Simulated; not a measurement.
Reactions of `CCCOCC`.

Program: an electronic-structure code. Geometries: PBE0-D4/def2-TZVP. ΔE: electronic, gas phase. CCSD(T)/CBS adds triple-zeta CCSD(T) − MP2 to the extrapolated MP2 energy (def2 sets, frozen cores). This one scheme is used for every species. Elements past krypton have def2 core potentials. For Hf, I, Se outer-core shells are correlated without core-valence functions, which leaves a few kJ/mol of doubt a bond. Scalar relativity is left out up to krypton. One conformer a species, not always the lowest. Close contacts that the SMILES don't draw, and that count in the energies: H···Hf 2.67 Å in `CC[Se][Hf]([Cl])([Cl])[Cl]`.

Task: Order these by ΔE at CCSD(T)/CBS, lowest first. (An estimate is asked.)
A. `CCCOCC` + `[NH2][AlH2]` → `CC[NH][AlH2]` + `CCOC`
B. `CCCOCC` + H₂ → diethyl ether + CH₄
C. `CCCOCC` + H–F → `CCOCF` + ethane
D. `CCCOCC` → `COC(C)(C)C`
E. `CCCOCC` + `C=C[Si](N)(O)Cl` → `C=C[Si](N)(Cl)OC` + `CCCOC`
F. `CCCOCC` + `[Cl][Hf]([Cl])([Cl])[SeH]` → `CC[Se][Hf]([Cl])([Cl])[Cl]` + `CCOC`
G. `CCCOCC` → `CC(C)C(C)O`
H. `CCCOCC` + HI → `CCCI` + ethanol

Result: B (-0.70 eV), G (-0.54 eV), H (-0.40 eV), D (-0.14 eV), F (+0.04 eV), C (+0.17 eV), A (+0.44 eV), E (+0.64 eV).

Largest T1 diagnostic: 0.014, for `[Cl][Hf]([Cl])([Cl])[SeH]`.

Wall times of runs on species here: PBE0-D4/def2-TZVP vibrational analysis (14 runs), 0.15 s to 5.2 min each. They ran on 2 to 4 threads of various AMD EPYC, Arm Neoverse and Intel Xeon processors (where recorded), plus one NVIDIA H100 GPU for one of the runs. Some shared hosts and GPUs; development build.
